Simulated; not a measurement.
C₁₃H₁₃S, that is methyldiphenylsulfonium with one electron more, relaxed as a doublet with UKS PBE0-D4/def2-SVP, starting from the PBE0-D4/def2-SVP geometry of the charge +1 singlet. Force threshold 0.03 eV/Å.

Start:

```xyz
27

C    -0.790    2.511    0.412
S    -0.047    1.036    1.121
C    -1.238   -0.240    0.762
C    -1.385   -0.770   -0.520
C    -2.352   -1.749   -0.722
C    -3.146   -2.183    0.342
C    -2.977   -1.649    1.618
C    -2.011   -0.671    1.841
C     1.361    0.679    0.096
C     2.307   -0.172    0.673
C     3.433   -0.520   -0.067
C     3.610   -0.009   -1.352
C     2.664    0.852   -1.907
C     1.524    1.204   -1.187
H    -1.109    2.331   -0.622
H    -0.053    3.323    0.480
H    -1.660    2.741    1.042
H    -0.748   -0.442   -1.345
H    -2.482   -2.182   -1.716
H    -3.900   -2.956    0.173
H    -3.594   -1.998    2.448
H    -1.862   -0.254    2.841
H     2.169   -0.558    1.686
H     4.180   -1.186    0.370
H     4.500   -0.278   -1.925
H     2.811    1.259   -2.910
H     0.795    1.881   -1.632
```

| step | energy (eV) | largest force component (eV/Å) | SCF passes |
| --- | --- | --- | --- |
| 1 | -24492.7518 | 2.002 | 29 |
| 2 | -24492.9955 | 0.523 | 29 |
| 3 | -24493.0480 | 0.429 | 30 |
| 4 | -24493.0691 | 0.330 | 26 |
| 5 | -24493.0914 | 0.258 | 25 |
| 6 | -24493.1038 | 0.242 | 23 |
| 7 | -24493.1152 | 0.164 | 26 |
| 8 | -24493.1275 | 0.109 | 26 |
| 9 | -24493.1338 | 0.090 | 26 |
| 10 | -24493.1364 | 0.070 | 25 |
| 11 | -24493.1382 | 0.048 | 24 |
| 12 | -24493.1390 | 0.032 | 25 |
| 13 | -24493.1393 | 0.017 | 24 |

Force components are those of the run's own axes.

End:

| atom | x (Å) | y (Å) | z (Å) |
| --- | --- | --- | --- |
| C1 | -0.718 | 2.603 | 0.298 |
| S2 | -0.109 | 1.092 | 1.095 |
| C3 | -1.474 | -0.019 | 0.758 |
| C4 | -2.010 | -0.197 | -0.536 |
| C5 | -2.802 | -1.307 | -0.808 |
| C6 | -3.070 | -2.257 | 0.181 |
| C7 | -2.524 | -2.087 | 1.462 |
| C8 | -1.718 | -0.998 | 1.746 |
| C9 | 1.416 | 0.842 | 0.189 |
| C10 | 2.459 | 0.228 | 0.916 |
| C11 | 3.557 | -0.292 | 0.252 |
| C12 | 3.628 | -0.254 | -1.149 |
| C13 | 2.581 | 0.324 | -1.871 |
| C14 | 1.479 | 0.867 | -1.221 |
| H15 | -0.900 | 2.459 | -0.774 |
| H16 | 0.048 | 3.374 | 0.450 |
| H17 | -1.652 | 2.875 | 0.805 |
| H18 | -1.831 | 0.538 | -1.323 |
| H19 | -3.224 | -1.429 | -1.808 |
| H20 | -3.695 | -3.125 | -0.043 |
| H21 | -2.737 | -2.817 | 2.248 |
| H22 | -1.277 | -0.879 | 2.740 |
| H23 | 2.397 | 0.179 | 2.007 |
| H24 | 4.375 | -0.733 | 0.828 |
| H25 | 4.489 | -0.676 | -1.670 |
| H26 | 2.628 | 0.359 | -2.963 |
| H27 | 0.683 | 1.329 | -1.810 |

By distances, no bond broke or formed. The bond that changes most is C3–C4, from 1.40 to 1.41 Å (atoms count from 1).

No frequencies were taken in this run, so the end may be a saddle point.

Hardware: 4 threads of Intel Xeon on a shared host. Wall time 7.7 min, peak host memory 1.5 GiB.
